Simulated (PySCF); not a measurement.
Finite-field polarisability of B- (boron, charge -1)

[He] 2s2 2p2, high-spin 3P determinant. Computed with PySCF 2.14 in aug-cc-pCVTZ-DK (7s6p4d2f, 59 functions), with the spin-free X2C one-electron Hamiltonian (Gaussian nucleus). Frozen: 1s2. Energy changes in a uniform field (μhartree):

```tsv
axis	F (au)	HF	MP2	CCSD	CCSD(T)
x	0.002	-103.526	-109.869	-111.546	-114.210
x	0.004	-414.154	-439.519	-446.188	-456.832
y	0.0012	-98.077	-95.129	-108.427	-110.916
y	0.0024	-397.368	-378.921	-435.731	-444.927
```

By symmetry the remaining axis equals y.

Question: Derive α along x at CCSD(T) from the two fields.

Answer: With ΔE = −αF²/2 − γF⁴/24, α = −(16 ΔE(F) − ΔE(2F))/(6F²) = 57.11 bohr³.

Question: And the mean polarisability at each level?

Answer: The components xx, yy, zz at CCSD(T) are 57.11, 153.9, 153.9, the third axis being equal by symmetry to one of the two computed. Means: HF 107.7, MP2 106.5, CCSD 118.8, CCSD(T) 121.6 bohr³.

The polarisability of an anion needs two sets of diffuse s and p functions; this basis lacks them, so these values show the method and not the converged property.
